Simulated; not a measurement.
Species: Ag2+. Configuration: [Kr] 4d9. Calculated with a radial shooting solver on a logarithmic mesh with Libxc functionals: Dirac Kohn-Sham, B86b exchange with PBE correlation, spin-unpolarised, spherical densities, finite nucleus; open shells fill j = l - 1/2 first; Fermi nuclear charge, rms radius 4.5454 fm.

Normalised radial functions P(r) = r R(r) (large component), r in bohr:

r,4d3/2
0.001588,0.0000
0.002068,0.0000
0.002693,0.0000
0.003507,0.0001
0.004603,0.0001
0.005994,0.0003
0.007805,0.0005
0.01016,0.0011
0.01323,0.0022
0.01737,0.0044
0.02262,0.0088
0.02945,0.0171
0.03835,0.0325
0.04994,0.0597
0.06555,0.1066
0.08535,0.1763
0.1111,0.2703
0.1447,0.3759
0.1899,0.4602
0.2473,0.4608
0.3221,0.3231
0.4194,0.0288
0.5461,-0.3642
0.7168,-0.7369
0.9333,-0.9266
1.215,-0.8934
1.582,-0.7007
2.061,-0.4538
2.705,-0.2324
3.522,-0.0927
4.586,-0.0259

4d3/2: eigenvalue -29.262 eV, 1 radial node at r = 0.428 bohr, <r> = 1.30 bohr, 90 % of the charge inside 2.05 bohr.

Run time: the calculation behind this took 0.12 s (wall time) on one thread (processor not recorded).
